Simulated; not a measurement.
Starting geometry of a relaxation: VOCl3, start shape: square planar, trans Cl/Cl, Cl/O.

```xyz
5

V      0.1181     0.0000     0.0000
O      2.1289     0.0000     0.0000
Cl     0.1181     2.6015     0.0000
Cl    -2.4834     0.0000     0.0000
Cl     0.1181    -2.6015     0.0000
```
Charge 0, spin multiplicity 1.

Method: PBE-D3(BJ)/def2-TZVP, restricted.

After 9 energy evaluations the energy has fallen by 93.4 kcal/mol and the intended bonds are there, in a shape that is square planar, trans Cl/Cl, Cl/O. The end point (C2v): saddle of order 1 or more (200i, 27i cm⁻¹; values under 40i may be noise). The lowest imaginary mode moves mainly O2. The symmetry of the start probably held the run here.
Followed downhill from there, the structure relaxes by a further 70.8 kcal/mol and now the bonds are those of the previous point, in a shape that is tetrahedral (now against before: Cl–V 2.15 against 2.22/2.33 Å; sorted bond angles differing by up to 72°). The end point (C3v): minimum.

Final geometry:
```xyz
5

V      0.0656     0.0000    -0.0891
O      1.1907     0.0000    -1.1864
Cl     0.2926     1.7649     1.1126
Cl    -1.8416     0.0000    -1.0755
Cl     0.2926    -1.7649     1.1126
```

Bonds are judged by distance (1.2 times the sum of covalent radii, 1.32 for bridging hydrogen, 1.5 where pieces are held stiffly; atoms across a flat four-ring of two O, N, S or halogen bridges, and doubly bridged s-block atoms, are not joined).
